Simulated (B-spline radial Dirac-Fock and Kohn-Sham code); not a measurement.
# Scattering functions of Fm⁹⁰⁺

System: the Fm⁹⁰⁺ ion in the configuration [He] 2s2 2p6.

Input of the calculation (task.json; shells as n, l, electrons):

```json
{"items": [{
  "Z": 100,
  "q": 90,
  "cfg": [[1, 0, 2], [2, 0, 2], [2, 1, 6]],
  "A": 257,
  "rrms": 5.8852,
  "do": ["scatter"],
  "s": [0.0, 0.09, 0.11, 0.13, 0.16, 0.19, 0.24, 0.29, 0.36, 0.43, 0.53, 0.65, 0.8, 0.97, 1.19, 1.46, 1.78, 2.18, 2.66, 3.26, 3.98, 4.87, 5.96],
  "pz": [0, 0.1, 0.15, 0.21, 0.31, 0.46, 0.67, 0.98, 1.4, 2.1, 3.1, 4.5, 6.6, 9.6, 14.0, 21.0, 30.0, 44.0, 65.0, 95.0, 140.0],
  "hv_scatter": [1000, 5000, 8047.8, 10000, 17479.3, 20000, 30000, 200000]
}]}
```

Launch: `python xray_run.py task.json out`

Level of theory: relativistic Hartree-Fock (Dirac-Fock) wave functions, averaged over the configuration; a B-spline atomic structure program. f₀ is the Fourier transform of the spherical electron density, S the Waller-Hartree incoherent function, and s = sin θ/λ.

| s (Å⁻¹) | f₀ | S |
| --- | --- | --- |
| 0 | 10.000 | 0.000 |
| 0.09 | 9.999 | 0.002 |
| 0.11 | 9.998 | 0.002 |
| 0.13 | 9.997 | 0.003 |
| 0.16 | 9.996 | 0.005 |
| 0.19 | 9.994 | 0.007 |
| 0.24 | 9.991 | 0.011 |
| 0.29 | 9.986 | 0.017 |
| 0.36 | 9.979 | 0.025 |
| 0.43 | 9.970 | 0.036 |
| 0.53 | 9.954 | 0.055 |
| 0.65 | 9.931 | 0.082 |
| 0.8 | 9.896 | 0.124 |
| 0.97 | 9.848 | 0.182 |
| 1.19 | 9.772 | 0.272 |
| 1.46 | 9.660 | 0.405 |
| 1.78 | 9.501 | 0.591 |
| 2.18 | 9.265 | 0.865 |
| 2.66 | 8.934 | 1.242 |
| 3.26 | 8.460 | 1.769 |
| 3.98 | 7.829 | 2.448 |
| 4.87 | 7.002 | 3.304 |
| 5.96 | 5.994 | 4.302 |

f₀ starts at the number of electrons, 10. The sum of ⟨r²⟩ over the electrons is 0.02218 bohr².
